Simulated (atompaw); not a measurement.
# Pseudopotential generation for Ge (Z = 32): PAW (atompaw), LDA (PW92), scalar-relativistic.

- Element: Ge
- Generator: atompaw 4.2.0.5
- Type: PAW
- Functional: LDA (PW92)
- Relativity: scalar-relativistic
- Frozen core: [Ar] 3d10
- Valence charge: 4
- Reference configuration: 4s1 4p3
- Partial waves: 4s (bound): rc 1.90 bohr; 4s channel at 1 Ry: rc 1.95 bohr; 4p (bound): rc 1.95 bohr; 4p channel at 2 Ry: rc 1.95 bohr
- Local potential: vpsmatchnc scheme with l = 2 at 0.5 Ry, radius 1.25 bohr
- Core correction: smooth core density matched at 1.15 bohr
- Augmentation charge: sinc compensation charge, radius 1.50 bohr; PAW radius 1.95 bohr; waves and projectors: modrrkj vanderbiltortho

All-electron outer shells of the reference configuration (LDA (PW92), scalar-relativistic, ld1.x):

| shell | level (eV) | outermost node (bohr) | outermost maximum (bohr) |
| --- | --- | --- | --- |
| 3p | -117.15 | 0.23 | 0.54 |
| 3d | -31.28 | – | 0.50 |
| 4s | -12.91 | 0.77 | 1.71 |
| 4p | -4.72 | 0.82 | 2.14 |

**Question.** Does this generation succeed?

**Answer.** No. atompaw 4.2.0.5 stopped with "atompaw: The overlap operator has at least one negative eigenvalue!": the overlap operator built from these waves and projectors is not positive definite.

The atompaw run behind this lasted 16 s of wall time on one thread (processor not recorded).
